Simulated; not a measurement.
Input:

Input:
```yaml
crystal:
  periodic: [false, false, false]
  atoms:
    - {symbol: C, position_ang: [2.49895923, -0.48462890, 0.23797788]}
    - {symbol: C, position_ang: [1.21162017, -0.06056542, -0.01791662]}
    - {symbol: C, position_ang: [0.73051464, 1.01076584, -0.81124619]}
    - {symbol: C, position_ang: [-0.66882476, 1.01475889, -0.74014322]}
    - {symbol: C, position_ang: [-1.06650080, -0.03104651, 0.08024587]}
    - {symbol: N, position_ang: [0.07115752, -0.66682475, 0.50588719]}
    - {symbol: C, position_ang: [-2.42126403, -0.47841628, 0.49396585]}
    - {symbol: H, position_ang: [2.70168878, -1.33313259, 0.87575097]}
    - {symbol: H, position_ang: [3.33636485, 0.03338665, -0.20232086]}
    - {symbol: H, position_ang: [1.35829715, 1.68983477, -1.36353046]}
    - {symbol: H, position_ang: [-1.34068721, 1.70123152, -1.22921437]}
    - {symbol: H, position_ang: [0.08904967, -1.46513793, 1.11509443]}
    - {symbol: H, position_ang: [-2.62241826, -1.50770960, 0.18015537]}
    - {symbol: H, position_ang: [-3.17921488, 0.16150167, 0.04503878]}
    - {symbol: H, position_ang: [-2.54820934, -0.43740702, 1.58051447]}
basis:
  gaussian:
    orbitals: cc-pVQZ
hamiltonian:
  xc: pbe
magnetization: {spin_polarized: true, initial_magnetization: 1}
correlation: {method: rpa, electrons: outside_noble_gas}
```

Task: Predict the final energy.

Result: -288.33450 Eh (RPA@PBE/cc-pVQZ). The basis has 625 functions.

It need not be the lowest isomer of its formula.
